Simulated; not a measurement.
C12H10HfN2⁻, that is HfCp2(CN)2 with one electron more. Total charge -1; doublet. Geometry PBE-D4/def2-SVP; atoms count from 1.

```csv
atom,x (Å),y (Å),z (Å)
Hf1,-0.003,0.317,-0.003
C2,-1.558,-1.588,0.081
C3,-2.023,-0.755,-0.993
C4,-2.522,0.456,-0.411
C5,-2.368,0.374,0.998
C6,-1.764,-0.882,1.316
H7,-1.171,-2.609,-0.020
H8,-2.019,-0.999,-2.062
H9,-2.904,1.321,-0.965
H10,-2.608,1.166,1.716
H11,-1.519,-1.243,2.322
C12,1.577,-1.565,-0.105
C13,2.022,-0.748,0.990
C14,2.512,0.480,0.438
C15,2.369,0.427,-0.973
C16,1.785,-0.831,-1.323
H17,1.202,-2.592,-0.029
H18,2.011,-1.016,2.054
H19,2.879,1.337,1.014
H20,2.604,1.238,-1.672
H21,1.555,-1.173,-2.340
C22,-0.166,1.851,-1.658
N23,-0.261,2.577,-2.589
C24,0.143,1.861,1.645
N25,0.228,2.596,2.570
```

In the def2 sets Hf takes a core potential; there is no spin–orbit coupling. Single mean-field runs in def2-TZVP are fitted with def2-universal-jkfit.

Estimate the Mulliken populations from the PBE0/def2-TZVP orbitals of the program.


| atom | charge (e) | spin (α − β) | d electrons |
| --- | --- | --- | --- |
| Hf1 | 0.59 | 0.83 | 2.20 |
| C2 | -0.21 | 0.01 | – |
| C3 | -0.16 | 0.05 | – |
| C4 | -0.17 | 0.00 | – |
| C5 | -0.16 | -0.02 | – |
| C6 | -0.16 | 0.04 | – |
| H7 | 0.10 | 0.00 | – |
| H8 | 0.12 | -0.01 | – |
| H9 | 0.14 | 0.00 | – |
| H10 | 0.14 | 0.00 | – |
| H11 | 0.12 | 0.00 | – |
| C12 | -0.21 | 0.01 | – |
| C13 | -0.16 | 0.05 | – |
| C14 | -0.17 | 0.00 | – |
| C15 | -0.16 | -0.01 | – |
| C16 | -0.16 | 0.05 | – |
| H17 | 0.10 | 0.00 | – |
| H18 | 0.12 | -0.01 | – |
| H19 | 0.14 | 0.00 | – |
| H20 | 0.14 | 0.00 | – |
| H21 | 0.12 | 0.00 | – |
| C22 | -0.35 | -0.12 | – |
| N23 | -0.20 | 0.12 | – |
| C24 | -0.36 | -0.12 | – |
| N25 | -0.20 | 0.12 | – |
Mulliken values depend strongly on the basis.

Where does the spin sit?

Summed by element: Hf 0.83, C -0.05, H -0.02, N 0.24, of 1 unpaired in all. Largest on single atoms: Hf1 0.83, N23 0.12, N25 0.12.

And the Mayer bond orders between heavy atoms (over 0.3)?

Hf1–C2 0.31 (2.46 Å); Hf1–C3 0.36 (2.49 Å); Hf1–C6 0.34 (2.51 Å); Hf1–C12 0.31 (2.46 Å); Hf1–C13 0.36 (2.49 Å); Hf1–C16 0.34 (2.50 Å); Hf1–C22 0.78 (2.26 Å); Hf1–C24 0.78 (2.26 Å); C2–C3 1.24 (1.44 Å); C2–C6 1.23 (1.44 Å); C3–C4 1.28 (1.43 Å); C4–C5 1.37 (1.42 Å); C5–C6 1.30 (1.43 Å); C12–C13 1.23 (1.44 Å); C12–C16 1.24 (1.44 Å); C13–C14 1.29 (1.43 Å); C14–C15 1.37 (1.42 Å); C15–C16 1.30 (1.43 Å); C22–N23 2.89 (1.18 Å); C24–N25 2.89 (1.18 Å).
